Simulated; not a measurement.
Reactions of C2H3BF2, SMILES `C=CB(F)F`.

Gas-phase electronic energies from the program, PBE0-D4/def2-TZVP geometries. CCSD(T)/CBS adds triple-zeta CCSD(T) − MP2 to the extrapolated MP2 energy (def2 sets, frozen cores). This one scheme is used for every species, atoms too. DFT in def2-TZVPP. B3LYP here is the variant with VWN-RPA as its local correlation; programs differ in this. Open shells (•) are unrestricted, without spin–orbit coupling. Spin–orbit coupling would lower the free atoms: a little for B, C, F. Elements past krypton have def2 core potentials. For Se, Sn outer-core shells are correlated without core-valence functions, so the limit isn't a true one: a few kJ/mol of doubt a bond, and 10 to 20 or more in all where bonds break to atoms. Scalar relativity is left out up to krypton. One conformer a species, not always the lowest.

```csv
reaction,B3LYP-D4 (kJ/mol),ωB97X-V (kJ/mol),CCSD(T)/CBS(def2) (kJ/mol)
`C=CB(F)F` + `OB([SiH3])Cl` → `C=C[SiH2]B(O)Cl` + `FBF`,30,30,27
`C=CB(F)F` + H₂ → `FBF` + ethylene,3,1,1
`C=CB(F)F` + acetic acid → `CC(=O)OB(F)F` + ethylene,-64,-61,-63
`C=CB(F)F` → B• + 2 C• + 2 F• + 3 H•,3619,3611,3609
`C=CB(F)F` + acetaldehyde → `O=CCB(F)F` + ethylene,21,18,18
`C=CB(F)F` → `FB1CC1F`,335,317,342
`C=CB(F)F` + `[OH][SnH3]` → `C=C[O][SnH3]` + `FBF`,62,64,69
`C=CB(F)F` + CH₃SH → `CSB(F)F` + ethylene,-40,-41,-41
`C=CB(F)F` + H₂Se → `FB(F)[SeH]` + ethylene,-26,-27,-29
`C=CB(F)F` + `O=CO[SiH2][SiH3]` → `O=CB(F)F` + `C=CO[SiH2][SiH3]`,138,142,141
```

Largest T1 diagnostic: 0.016, for `O=CO[SiH2][SiH3]`.

Wall times of runs on species here (2 to 13 atoms): PBE0-D4/def2-TZVPP single point (20 runs), 0.05 to 4.8 s each on 2 to 4 threads; PBE0-D4/def2-TZVP vibrational analysis (17 runs), 0.15 s to 3.8 min each on 2 to 4 threads, plus one NVIDIA H100 GPU for one of the runs. They ran on various AMD EPYC, Arm Neoverse and Intel Xeon processors (where recorded). Some hosts and some GPUs were shared with other jobs. The program was a development build.
